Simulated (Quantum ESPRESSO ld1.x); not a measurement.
All-electron atom: Am+ in [Rn] 5f7 7s1. Calculated with ld1.x of Quantum ESPRESSO 7.5: Dirac Kohn-Sham, LDA (Slater exchange, Perdew-Zunger correlation), spin-unpolarised, spherical densities, point nucleus; open shells fill j = l - 1/2 first. Some entries of the table are withheld. Estimate them.

orbital,occ.,eigenvalue (hartree),<r> (bohr)
1s1/2,2,-4602.88,0.01300
2s1/2,2,-870.370,0.05374
2p1/2,2,-840.054,(1)
2p3/2,4,-674.888,(2)
3s1/2,2,-222.054,0.1402
3p1/2,2,-208.296,0.1314
3p3/2,4,-169.918,0.1506
3d3/2,4,-148.438,0.1296
3d5/2,6,-140.797,0.1351
4s1/2,2,-57.7157,0.3038
4p1/2,2,(3),0.3016
4p3/2,4,(4),0.3391
4d3/2,4,-31.4397,(5)
4d5/2,6,-29.5895,(6)
4f5/2,6,-16.6083,0.3314
4f7/2,8,-16.1128,0.3368
5s1/2,2,-13.1285,0.6262
5p1/2,2,-10.6416,0.6490
5p3/2,4,-8.12391,0.7294
5d3/2,4,(7),(8)
5d5/2,6,(9),(10)
6s1/2,2,-2.09192,1.389
6p1/2,2,-1.37386,1.558
6p3/2,4,-0.98299,1.824
7s1/2,1,-0.34225,3.686
5f5/2,6,-0.33970,1.335
5f7/2,1,-0.29752,1.393
6d3/2,0,-0.26881,2.955
6d5/2,0,-0.24838,3.127
7p1/2,0,(11),4.534
7p3/2,0,(12),5.170

Answer. 
(1) 2p1/2 <r> (bohr): 0.04333
(2) 2p3/2 <r> (bohr): 0.05399
(3) 4p1/2 eigenvalue (hartree): -51.4690
(4) 4p3/2 eigenvalue (hartree): -41.2912
(5) 4d3/2 <r> (bohr): 0.3343
(6) 4d5/2 <r> (bohr): 0.3454
(7) 5d3/2 eigenvalue (hartree): -4.50253
(8) 5d3/2 <r> (bohr): 0.8096
(9) 5d5/2 eigenvalue (hartree): -4.12893
(10) 5d5/2 <r> (bohr): 0.8380
(11) 7p1/2 eigenvalue (hartree): -0.22007
(12) 7p3/2 eigenvalue (hartree): -0.18263

The calculation behind this needed 0.94 s on one thread (processor not recorded).
